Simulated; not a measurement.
Reaction (ligand exchange at the Sn–O bond): `[SiH3][SiH2][O][SnH3]` + `O=CO` → `O=C[O][SnH3]` + `O[SiH2][SiH3]`

Isolated molecules relaxed with PBE0-D4/def2-TZVP; ΔE leaves out vibrations. CBS: MP2 limit from def2 TZ/QZ plus the TZ coupled-cluster correction, frozen cores. This one scheme is used for every species. Elements past krypton have def2 core potentials. For Sn outer-core shells are correlated without core-valence functions, which leaves a few kJ/mol of doubt a bond. One conformer a species, not always the lowest.

```
         level  ΔE (kJ/mol)
 HF/def2-QZVPP          2.4
MP2/def2-QZVPP         -8.6
```

(1) What does CCSD(T)/CBS give? (Best estimate.)

Largest T1 diagnostic among the species: 0.017.

Answers

(1) The calculation gave: -9.1 kJ/mol. The listed levels differ from it by 11.5, 0.5 kJ/mol.

In def2-TZVPP, CCSD(T) changes the Hartree–Fock value by −9.7 kJ/mol (the triples alone add −2.5 kJ/mol) and MP2 changes it by −9.8 kJ/mol. From PBE to PBE0 (25 % exact exchange), in def2-TZVPP and without D4, ΔE moves by +3.5 kJ/mol.

CCSD(T)/CBS has its own doubt, a few kJ/mol and more with outer-core shells, so smaller differences from it don't rank the levels.

Wall-clock times of runs on species here (5 to 12 atoms): PBE0-D4/def2-TZVPP single point (4 runs), 1.6 to 4.2 s each on 2 to 4 threads; CCSD(T)/def2-QZVPP single point, 8 min on 2 threads. They ran on various AMD EPYC and Arm Neoverse processors. The hosts were shared, so the times are rough. The program was a development build.
